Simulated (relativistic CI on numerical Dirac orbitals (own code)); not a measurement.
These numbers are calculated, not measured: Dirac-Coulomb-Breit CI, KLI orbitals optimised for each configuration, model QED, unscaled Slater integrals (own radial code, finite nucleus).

The strongest absorption lines from the ground level of an ion, among the configurations computed and to levels below about 859 eV (vacuum wavelength in Å, gf): 18.689 (6.5), 18.765 (3.8), 19.055 (6.5), 21.759 (0.27), 21.862 (0.2), 21.914 (0.4), 22.475 (0.29), 26.478 (0.5).

(1) Which ion is it?
A. Og⁷⁷⁺
B. Sg⁶⁵⁺
C. Og⁷⁵⁺
D. Cn⁷¹⁺

Results:

(1) A. Og⁷⁷⁺ has 41 electrons and the ground level 4s2 4p6 4d5 2D_5/2; the strongest line goes to 4s2 4p6 4d4 4f 2F°_7/2. The pattern of lines fixes the number of electrons, and along that sequence the line energies rise steadily with the charge (about as its square where n changes within one kind of shell, about linearly where n is kept but much faster in heavy ions where fine structure, which grows about as Z⁴, sets the gap, and irregularly where shells cross), which fixes Z. Configurations outside the model, such as inner-shell arrays, can give stronger lines. At this charge energies of transitions that change n are usually good to better than 1 %, and those within a shell (Δn = 0) to a few per cent.

LS names give the leading component of a level, which can be under half, so a name can repeat, a term be missing and a line seem to break the LS rules.

The run behind this needed 1.9 s of wall time on one thread of Arm Neoverse N1. The host was shared, so the time is rough.
